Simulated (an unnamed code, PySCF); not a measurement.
C4H6O3, SMILES CC1(C=O)OCO1. Atoms are numbered in the order given.

```xyz
13

C     -1.1953    -1.1486     0.4484
C     -0.1076    -0.1752     0.0904
C     -0.5814     1.2838    -0.0083
O     -1.7115     1.6449     0.1782
O      0.6449    -0.5080    -1.0836
C      1.7999    -0.5452    -0.2564
O      1.0614    -0.2373     0.9181
H     -1.9924    -1.1104    -0.3081
H     -0.7811    -2.1644     0.4993
H     -1.6326    -0.8771     1.4201
H      0.2450     1.9916    -0.2760
H      2.2808    -1.5425    -0.2216
H      2.5487     0.2283    -0.5168
```

The structure is a stationary point at B3LYP-D3(BJ)/def2-SVP. This is a generated structure with no PubChem entry under its InChIKey; it may be hypothetical. One conformer was computed; it need not be the lowest.

Two levels are set side by side: PBE-D3(BJ)/def2-SVP (unnamed code) and B3LYP-D3(BJ)/def2-SVP (unnamed code). Each level has its own optimised geometry; the coordinates shown are those of the second. Frequencies come from the Hessian of PySCF at each geometry. Differences are taken from unrounded values.

```csv
quantity,B3LYP-D3(BJ),PBE-D3(BJ),PBE-D3(BJ) minus B3LYP-D3(BJ)
mean bond length (Å),1.276,1.284,0.008
bond C1–C2 (Å),1.503,1.504,0.001
bond C2–C3 (Å),1.537,1.543,0.006
bond C2–O5 (Å),1.434,1.442,0.009
bond C2–O7 (Å),1.434,1.442,0.009
bond C3–O4 (Å),1.201,1.211,0.010
bond O5–C6 (Å),1.421,1.428,0.007
bond C6–O7 (Å),1.421,1.428,0.007
bond C1–H8 (Å),1.100,1.107,0.008
bond C1–H9 (Å),1.098,1.105,0.007
bond C1–H10 (Å),1.100,1.107,0.008
bond C3–H11 (Å),1.120,1.132,0.011
bond C6–H12 (Å),1.108,1.118,0.010
bond C6–H13 (Å),1.108,1.118,0.011
highest harmonic wavenumber (cm⁻¹),3159,3108,-51
mean harmonic wavenumber (cm⁻¹),1322,1279,-43
zero-point energy (kcal/mol),62.35,60.32,-2.03
```

Exact exchange shortens and stiffens bonds; PBE has none. Differences between two approximate levels are no errors against the true value.
